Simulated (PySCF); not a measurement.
CH₁₀FNSi₃, SMILES C[SiH2][Si@@H](N)[SiH2]F. Atoms are numbered in the order given.

```xyz
16

C      2.9760     0.9412     0.0055
Si     1.7775     0.0206     1.1523
Si    -0.0445    -0.8252    -0.0771
N     -1.0438    -1.8163     0.9746
Si    -1.3720     0.9820    -0.7741
F     -2.7301     0.4334    -1.5391
H      3.3497     0.2676    -0.7914
H      3.8473     1.3277     0.5712
H      2.4719     1.8007    -0.4808
H      2.4815    -1.1264     1.8380
H      1.2682     0.9423     2.2318
H      0.5207    -1.4870    -1.3258
H     -1.9404    -2.1395     0.5981
H     -0.5871    -2.5846     1.4752
H     -1.8204     1.8120     0.3994
H     -0.6231     1.8709    -1.7344
```
Charge 0, spin multiplicity 1.

Geometry optimised at PBE-D3(BJ)/def2-SVP. The structure was generated by enumeration; whether it is a known compound was not checked. The values are those of a single conformer.

Two levels are set side by side: PBE/pcSseg-1 (PySCF) and KT2/pcSseg-1 (PySCF). GIAO shifts against CFCl3 (¹⁹F), NH3 (¹⁵N), TMS (²⁹Si), TMS (¹H), TMS (¹³C) at the same level; non-relativistic, no solvent, atoms listed together averaged. Differences are taken from unrounded values.

```json
[
 {"quantity": "δ(¹³C) of C1 (ppm)", "PBE": "-6.4"},
 {"quantity": "δ(²⁹Si) of Si2 (ppm)", "PBE": "-72.9"},
 {"quantity": "δ(²⁹Si) of Si3 (ppm)", "PBE": "-46.0"},
 {"quantity": "δ(¹⁵N) of N4 (ppm)", "PBE": "4.9"},
 {"quantity": "δ(²⁹Si) of Si5 (ppm)", "PBE": "20.0"},
 {"quantity": "δ(¹⁹F) of F6 (ppm)", "PBE": "-289.0"},
 {"quantity": "δ(¹H) of H10, H11 (ppm)", "PBE": "4.45"},
 {"quantity": "δ(¹H) of H12 (ppm)", "PBE": "5.97"}
]
```

Task: These are the PBE values. What does KT2 give? (The exact figures need the calculation; the answer reports its results.)

Result: 
```json
[
 {"quantity": "δ(¹³C) of C1 (ppm)", "KT2": "-6.2", "PBE minus KT2": "-0.2"},
 {"quantity": "δ(²⁹Si) of Si2 (ppm)", "KT2": "-72.1", "PBE minus KT2": "-0.8"},
 {"quantity": "δ(²⁹Si) of Si3 (ppm)", "KT2": "-42.6", "PBE minus KT2": "-3.4"},
 {"quantity": "δ(¹⁵N) of N4 (ppm)", "KT2": "2.4", "PBE minus KT2": "2.5"},
 {"quantity": "δ(²⁹Si) of Si5 (ppm)", "KT2": "19.9", "PBE minus KT2": "0.1"},
 {"quantity": "δ(¹⁹F) of F6 (ppm)", "KT2": "-297.8", "PBE minus KT2": "8.9"},
 {"quantity": "δ(¹H) of H10, H11 (ppm)", "KT2": "4.43", "PBE minus KT2": "0.01"},
 {"quantity": "δ(¹H) of H12 (ppm)", "KT2": "5.98", "PBE minus KT2": "-0.01"}
]
```

Rough cost on one machine, each run with all the roots and properties that it gave: KT2 against PBE within a factor of 2.
